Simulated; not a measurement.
Species: Hs VIII. Configuration: [Rn] 5f14 7p1 (not the ground configuration).

Method: Dirac Kohn-Sham, PBE, spin-unpolarised, spherical densities, finite nucleus; open shells are shared between the two j in proportion to 2j + 1; Fermi nuclear charge, rms radius 5.97 fm (estimated from 0.836 A^(1/3) + 0.57 fm); computed with a radial shooting solver on a logarithmic mesh with Libxc functionals.

Energy parts (eV):
total: -1166004.87
kinetic: 1600947.67
electron-nucleus: -3160966.59
Hartree: 411688.22
exchange-correlation: -17674.18

Orbitals (lengths in bohr, moments of r in powers of bohr; <r^-3> diverges for s and p1/2; r(max) is where P^2 peaks; r(90%) holds 90 % of the orbital's charge):
orbital,occ.,eigenvalue (eV),<r^-3>,r(90%),r(max),<r>
1s1/2,2,-173567.6,-,0.0199,0.005810,0.01052
2s1/2,2,-34716.86,-,0.0695,0.03715,0.04319
2p1/2,2,-33768.08,-,0.0589,0.02481,0.03386
2p3/2,4,-24936.12,64350,0.0759,0.03611,0.04655
3s1/2,2,-9267.257,-,0.169,0.1064,0.1139
3p1/2,2,-8808.571,-,0.161,0.09709,0.1056
3p3/2,4,-6691.284,17180,0.193,0.1191,0.1282
3d3/2,4,-5971.566,3105,0.171,0.09031,0.1095
3d5/2,6,-5593.249,2133,0.179,0.09579,0.1158
4s1/2,2,-2652.472,-,0.351,0.2356,0.2446
4p1/2,2,-2431.025,-,0.349,0.2300,0.2404
4p3/2,4,-1836.897,4945,0.407,0.2706,0.2822
4d3/2,4,-1490.850,867.9,0.405,0.2566,0.2741
4d5/2,6,-1391.214,575.8,0.420,0.2673,0.2855
4f5/2,6,-935.9937,154.6,0.405,0.2199,0.2654
4f7/2,8,-907.1467,141.0,0.412,0.2244,0.2708
5s1/2,2,-726.7461,-,0.687,0.4721,0.4882
5p1/2,2,-630.1079,-,0.707,0.4778,0.4980
5p3/2,4,-465.4429,1362,0.825,0.5556,0.5822
5d3/2,4,-324.4093,212.3,0.898,0.5783,0.6220
5d5/2,6,-300.6189,137.8,0.936,0.6011,0.6483
6s1/2,2,-195.6255,-,1.42,0.9527,1.014
6p1/2,2,-162.3634,-,1.54,1.006,1.086
5f5/2,6,-137.5991,25.51,1.19,0.6633,0.7816
5f7/2,8,-133.0167,22.81,1.22,0.6767,0.7998
6p3/2,4,-129.0942,267.1,1.81,1.190,1.286
6d3/2,0,-88.4170,31.83,2.21,1.397,1.547
6d5/2,0,-84.8710,20.69,2.30,1.456,1.609
7s1/2,0,-78.4305,-,2.86,1.976,2.060
7p1/2,0.333333,-67.8168,-,3.12,2.155,2.246
7p3/2,0.666667,-59.2477,73.84,3.53,2.483,2.550

The highest occupied level is 7p3/2 at -59.248 eV. The configuration is held as typed, so some empty levels lie below it. Summed over all electrons, <r^2> = 39.40 bohr^2, which gives a Langevin (diamagnetic) susceptibility term of -31.2 x 10^-6 cm^3/mol. The density falls to 0.001 e/bohr^3 at r = 3.57 bohr.

Time and hardware: the run behind this took 0.18 s (wall time) on one thread (processor not recorded).
